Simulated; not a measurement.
Bk III, 95 electrons, occupied as [Rn] 5f8 6d1 (not the ground configuration).

Method: Dirac Kohn-Sham, LDA (Slater exchange, Perdew-Wang correlation), spin-unpolarised, spherical densities, point nucleus; open shells fill j = l - 1/2 first; computed with a radial shooting solver on a logarithmic mesh with Libxc functionals.

Energy parts (eV):
part                       energy
total                  -876547.46
kinetic                1111270.92
electron-nucleus      -2296610.81
Hartree                 322742.57
exchange-correlation    -13950.14

Orbitals (lengths in bohr, moments of r in powers of bohr):
| orbital | occ. | eigenvalue (eV) | <r^4> |
|---|---|---|---|
| 1s1/2 | 2 | -131932.1 | 1.465e-07 |
| 2s1/2 | 2 | -25161.51 | 0.00001934 |
| 2p1/2 | 2 | -24298.85 | 0.00001089 |
| 2p3/2 | 4 | -19301.54 | 0.00002261 |
| 3s1/2 | 2 | -6470.089 | 0.0006876 |
| 3p1/2 | 2 | -6079.009 | 0.0005778 |
| 3p3/2 | 4 | -4911.530 | 0.0009822 |
| 3d3/2 | 4 | -4307.155 | 0.0006125 |
| 3d5/2 | 6 | -4077.931 | 0.0007103 |
| 4s1/2 | 2 | -1710.567 | 0.01360 |
| 4p1/2 | 2 | -1532.037 | 0.01367 |
| 4p3/2 | 4 | -1219.291 | 0.02199 |
| 4d3/2 | 4 | -939.7887 | 0.02232 |
| 4d5/2 | 6 | -883.4598 | 0.02535 |
| 4f5/2 | 6 | -514.9464 | 0.02464 |
| 4f7/2 | 8 | -499.6169 | 0.02617 |
| 5s1/2 | 2 | -402.4556 | 0.2283 |
| 5p1/2 | 2 | -330.3217 | 0.2675 |
| 5p3/2 | 4 | -251.0889 | 0.4361 |
| 5d3/2 | 4 | -146.2623 | 0.6924 |
| 5d5/2 | 6 | -134.4699 | 0.7998 |
| 6s1/2 | 2 | -71.7473 | 5.437 |
| 6p1/2 | 2 | -50.3318 | 8.716 |
| 6p3/2 | 4 | -37.5240 | 16.62 |
| 5f5/2 | 6 | -22.0460 | 5.860 |
| 5f7/2 | 2 | -20.4941 | 6.818 |
| 6d3/2 | 1 | -15.1942 | 86.90 |
| 6d5/2 | 0 | -14.3465 | 104.1 |

The highest occupied level is 6d3/2 at -15.194 eV. Summed over all electrons, <r^2> = 58.02 bohr^2, which gives a Langevin (diamagnetic) susceptibility term of -46 x 10^-6 cm^3/mol. The density falls to 0.001 e/bohr^3 at r = 3.86 bohr.

Run time: the run behind this needed 0.33 s on one thread of Arm Neoverse N1. The host was shared with other jobs, which can slow a run.
